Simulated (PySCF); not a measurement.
## C6HF5 (F-2,6): full NMR table

| Quantity | Value |
| --- | --- |
| Formula | C6HF5 |
| SMILES | Fc1cc(F)c(F)c(F)c1F |
| InChI | InChI=1S/C6HF5/c7-2-1-3(8)5(10)6(11)4(2)9/h1H |
| Point group of the computed structure | C2v |
| Degrees of unsaturation | 4 |
| Carbon signals | 4 |
| Proton signals | 1 |

Bonds (- single, = double, # triple, : aromatic): F1-C2 1.333 Å, C2:C3 1.383 Å, C3:C4 1.383 Å, C4-F5 1.333 Å, C4:C6 1.393 Å, C6-F7 1.333 Å, C6:C8 1.393 Å, C8-F9 1.331 Å, C8:C10 1.393 Å, C10-F11 1.333 Å, C10:C2 1.393 Å. C3 carries H12.

PySCF 2.14.0 with density-fitted response routines calculation with structure optimised with GFN2-xTB and shielding tensors at PBE0/pcSseg-1 (GIAO); no relativistic terms, equivalent nuclei averaged, a single conformation, in vacuum.

Shifts are taken against calculated references (same method and geometry level): $^{1}$H, $^{13}$C vs TMS; CFCl3 for $^{19}$F.

| carbon | δC, type | δH (multiplicity) | HMBC from (2–3 bonds) | span of the C tensor (ppm) |
| --- | --- | --- | --- | --- |
| C2/C4 | 156.3, C | – | H12 | 122 |
| C3 | 107.6, CH | 7.17 (m) | – | 145 |
| C6/C10 | 147.9, C | – | H12 | 94 |
| C8 | 153.1, C | – | – | 105 |

Other nuclei:
```tsv
atoms	nucleus	environment	δ (ppm)	σ (ppm)
F1/F5	$^{19}$F	aryl fluorine	-145.3	316.3
F9	$^{19}$F	aryl fluorine	-163.9	334.9
F7/F11	$^{19}$F	aryl fluorine	-174.1	345.0
```

1. Carbon types of the structure: 5 × C, 1 × CH, which accounts for all hydrogens.
2. δC 156.3, 153.1, 147.9: aromatic carbon bearing fluorine; σ withdrawal by the attached heteroatom moves it downfield of the ring CH carbons.
3. δC 107.6: aromatic CH.
4. δH 7.17: hydrogen on an aromatic CH; it sits in the deshielding region of the aromatic ring current.

Splittings by $^{19}$F in the carbon and heteronuclear signals aren't shown, as no couplings were computed. Shifts are as computed. Against solution values, carbons near 30 ppm lie about +3 ppm off and those near 130 ppm about +5 ppm. Of 1211 compounds with measured shifts, 218 miss one by over three times the rms of a fit or turn the order of signals round; such compounds aren't used in these exercises. Unscaled 19F shifts against computed CFCl3 carry errors that often reach 10 to 50 ppm.

The PBE0/pcSseg-1 NMR shielding run behind this (12 atoms in its input) took 45 s (wall time) on one thread (processor not recorded).
